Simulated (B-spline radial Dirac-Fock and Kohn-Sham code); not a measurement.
# Neutral uranium: differential elastic cross section for electrons at 5 keV

These are calculated numbers from a radial B-spline solver; the model is relativistic (Dirac) partial waves in the static field of the Dirac-Fock atom with Furness-McCarthy exchange, without polarisation or absorption potentials.

| θ (°) | dσ/dΩ (a₀²/sr) | Sherman function |
| --- | --- | --- |
| 0 | 692 | 0.000 |
| 1 | 541 | 0.000 |
| 2 | 300 | 0.000 |
| 3 | 155 | 0.000 |
| 5 | 49.5 | 0.000 |
| 7 | 19.7 | 0.000 |
| 10 | 6.88 | 0.000 |
| 15 | 2.11 | -0.004 |
| 20 | 0.941 | -0.009 |
| 25 | 0.505 | -0.006 |
| 30 | 0.301 | 0.010 |
| 40 | 0.137 | 0.053 |
| 50 | 0.0729 | 0.029 |
| 60 | 0.0459 | -0.090 |
| 70 | 0.0362 | -0.159 |
| 80 | 0.0330 | -0.071 |
| 90 | 0.0294 | 0.094 |
| 100 | 0.0224 | 0.261 |
| 110 | 0.0138 | 0.375 |
| 120 | 0.00862 | 0.142 |
| 130 | 0.0128 | -0.313 |
| 140 | 0.0292 | -0.284 |
| 150 | 0.0559 | -0.181 |
| 160 | 0.0855 | -0.105 |
| 170 | 0.109 | -0.048 |
| 180 | 0.118 | 0.000 |

Q: What integrated cross sections go with this distribution?

A: The total elastic cross section is 6.80 a₀², the first transport cross section 0.498 a₀² and the second, weighted with (3/2) sin²θ, 0.612 a₀². The mean deflection is ⟨1 − cos θ⟩ = 0.0732, and 2.6 % of the collisions scatter beyond 90°.

On this grid of angles the cross section has a minimum near 120°.
